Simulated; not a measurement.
Results of a calculation; reference values are marked as such.
The zinc ion Zn4+, configuration [Ar] 3d6 4f2 (not the ground configuration).

Level of theory: Dirac Kohn-Sham, PBE, spin-unpolarised, spherical densities, point nucleus; open shells are shared between the two j in proportion to 2j + 1 (a radial shooting solver on a logarithmic mesh with Libxc functionals).

Energy parts (hartree):
part                       energy
total                 -1786.08443
kinetic                1819.71458
electron-nucleus      -4216.30200
Hartree                 678.50091
exchange-correlation    -67.99792

Orbitals (lengths in bohr, moments of r in powers of bohr; r(max) is where P^2 peaks):
| orbital | occ. | eigenvalue (hartree) | r(max) | <r^4> |
|---|---|---|---|---|
| 1s1/2 | 2 | -353.8869 | 0.03291 | 0.00002984 |
| 2s1/2 | 2 | -46.55744 | 0.1894 | 0.006307 |
| 2p1/2 | 2 | -41.47145 | 0.1502 | 0.004500 |
| 2p3/2 | 4 | -40.59472 | 0.1531 | 0.004766 |
| 3s1/2 | 2 | -8.39869 | 0.5802 | 0.3887 |
| 3p1/2 | 2 | -6.76183 | 0.5753 | 0.4564 |
| 3p3/2 | 4 | -6.63696 | 0.5827 | 0.4794 |
| 3d3/2 | 2.4 | -3.88970 | 0.5283 | 0.7358 |
| 3d5/2 | 3.6 | -3.87127 | 0.5305 | 0.7470 |
| 4s1/2 | 0 | -2.31819 | 1.534 | 15.20 |
| 4p1/2 | 0 | -1.89263 | 1.668 | 22.80 |
| 4p3/2 | 0 | -1.87355 | 1.686 | 23.63 |
| 4f5/2 | 0.857143 | -0.77458 | 2.721 | 170.6 |
| 4f7/2 | 1.14286 | -0.77451 | 2.721 | 170.7 |

The highest occupied level is 4f7/2 at -21.076 eV. The configuration is held as typed, so some empty levels lie below it. Summed over all electrons, <r^2> = 29.32 bohr^2, which gives a Langevin (diamagnetic) susceptibility term of -23.2 x 10^-6 cm^3/mol.

Cost: the run behind this needed 0.15 s (wall time) on one thread (processor not recorded).
